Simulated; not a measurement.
Reactions of CH3BFN (`BN=CF`).

Computed with an electronic-structure code on PBE0-D4/def2-TZVP structures; ΔE is electronic, products minus reactants. CBS: MP2 limit from def2 TZ/QZ plus the TZ coupled-cluster correction, frozen cores. This one scheme is used for every species, atoms too. Double bonds are as drawn, so ΔE can hold a change between cis and trans. Functionals use def2-TZVPP. B3LYP here is the variant with VWN-RPA as its local correlation; programs differ in this. Open shells (•) are unrestricted, without spin–orbit coupling. Spin–orbit coupling would lower the free atoms: a little for B, C, F. For Ga outer-core shells are correlated without core-valence functions, so the limit isn't a true one: a few kJ/mol of doubt a bond, and 10 to 20 or more in all where bonds break to atoms. Scalar relativity is left out up to krypton. One conformer a species, not always the lowest. Close contacts that the SMILES don't draw, and that count in the energies: Ga···O 2.21 Å in `OC[CH2][GaH2]`; O···Ga 2.13 Å in `B[CH]([GaH2])CO`.

```tsv
reaction	CCSD(T)/CBS(def2) (kJ/mol)
`BN=CF` + ethanol → `B/N=C\OCC` + H–F	-29
`BN=CF` + HCl → `B/N=C\Cl` + H–F	-5
`BN=CF` + `CNCN` → `BN(C)CN` + `N=CF`	?
`BN=CF` + `OC[CH2][GaH2]` → `B[CH]([GaH2])CO` + `N=CF`	47
`BN=CF` + `N=CO` → `BN=CO` + `N=CF`	?
`BN=CF` → `FB1CN1`	-95
`BN=CF` → `C=NBF`	-156
`BN=CF` + `CCN[SiH2]Cl` → `BN(CC)[SiH2]Cl` + `N=CF`	-28
`BN=CF` → B• + C• + F• + 3 H• + N•	?
`BN=CF` + `C=C1CO1` → `BC1OC1=C` + `N=CF`	93
```

(1) Fill in the missing values. (Estimate.)

Largest T1 diagnostic: 0.015, for `BN=CO`.

## Answers

(1) Computed: `BN=CF` + `CNCN` → `BN(C)CN` + `N=CF`: -47.8 kJ/mol; `BN=CF` + `N=CO` → `BN=CO` + `N=CF`: +5.7 kJ/mol; `BN=CF` → B• + C• + F• + 3 H• + N•: +2725.0 kJ/mol.

Wall-clock times of runs on species here (2 to 15 atoms): PBE0-D4/def2-TZVPP single point (19 runs), 0.15 to 3.7 s each on 2 to 4 threads, plus one NVIDIA H100 GPU for 2 of the runs; PBE0-D4/def2-TZVP vibrational analysis (15 runs), 1.2 s to 3 min each on 2 to 4 threads. They ran on various AMD EPYC, Arm Neoverse and Intel Xeon processors (where recorded). Some hosts and some GPUs were shared, so the times are rough. The program was a development build.
